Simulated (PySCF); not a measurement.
H$_{5}$GeIn, singlet, at a GFN2-xTB geometry (such geometries of metal compounds can be far from the true shape) (core potentials on In).

PySCF was given this input:
```python
from pyscf import gto, scf, dft

mol = gto.M(
    atom='''
In    1.020844    0.042421   -0.272926
Ge   -1.486532   -0.061020    0.397833
H    -1.946434   -1.378284    0.992913
H    -1.955470    0.944793    1.433197
H    -2.476265    0.150631   -0.732078
H     2.273737   -0.897975    0.493985
H     1.652119    1.054835   -1.545292
''',
    basis='def2-svpd',
    ecp={'In': 'def2-svpd'},
    charge=0,
    spin=0,
    verbose=4,
    max_memory=1800,
)

mf = dft.RKS(mol)
mf.xc = 'b3lyp'
mf = mf.density_fit(auxbasis='def2-universal-jkfit')
mf.kernel()
```

Estimate the Mulliken (on the basis functions themselves) charges in atom order that PySCF with DF-B3LYP/def2-SVPD returns for this input.

In1 0.00, Ge2 -0.57, H3 0.18, H4 0.18, H5 0.18, H6 0.01, H7 0.01

What is the computed HOMO-LUMO gap (DF-B3LYP/def2-SVPD)?

5.04 eV
